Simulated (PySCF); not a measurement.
C2H5ClF2Si, SMILES CC(F)(F)[SiH2]Cl. Atoms are numbered in the order given.

```xyz
11

C     -1.8921     0.5043     0.2526
C     -0.8853    -0.5592    -0.0779
F     -0.8573    -0.7471    -1.4302
F     -1.2819    -1.7518     0.4746
Si     0.9175    -0.2877     0.5338
Cl     1.5765     1.5404    -0.1722
H     -1.5863     1.4625    -0.1889
H     -2.8683     0.2082    -0.1596
H     -1.9812     0.6228     1.3414
H      1.7757    -1.3716    -0.0075
H      0.9302    -0.2623     2.0211
```

Geometry: PBE0-D3(BJ)/def2-SVP. This is a generated structure with no PubChem entry under its InChIKey; it may be hypothetical. Other conformers were not sampled.

The numbers are results of PBE0/def2-TZVP in PySCF, not measurements.

ESP charges are fitted to the potential on shells at 1.4 to 2.0 van der Waals radii. Atomic charges (e):

```tsv
atom	IAO	Löwdin	ESP fit	meta-Löwdin
C1	-0.46	-0.29	-0.67	-0.37
C2	0.33	-0.65	0.50	0.36
F3	-0.31	0.16	-0.21	-0.30
F4	-0.31	0.15	-0.21	-0.30
Si5	0.80	0.05	0.04	0.66
Cl6	-0.32	0.22	-0.10	-0.29
H7	0.17	0.14	0.20	0.14
H8	0.17	0.14	0.21	0.14
H9	0.16	0.14	0.20	0.13
H10	-0.10	-0.02	0.03	-0.07
H11	-0.12	-0.03	0.02	-0.08
```

**Question.** Give the Mayer and Wiberg (Löwdin basis) orders of the bonds. (The exact figures need the calculation; the answer reports its results.)

**Answer.** 
| bond | Mayer | Wiberg |
|---|---|---|
| C1–C2 | 0.99 | 1.30 |
| C2–F3 | 1.05 | 1.67 |
| C2–F4 | 1.03 | 1.65 |
| C2–Si5 | 0.95 | 1.00 |
| Si5–Cl6 | 1.14 | 1.82 |
| C1–H7 | 0.95 | 0.88 |
| C1–H8 | 0.95 | 0.88 |
| C1–H9 | 0.96 | 0.89 |
| Si5–H10 | 0.95 | 0.93 |
| Si5–H11 | 0.93 | 0.93 |
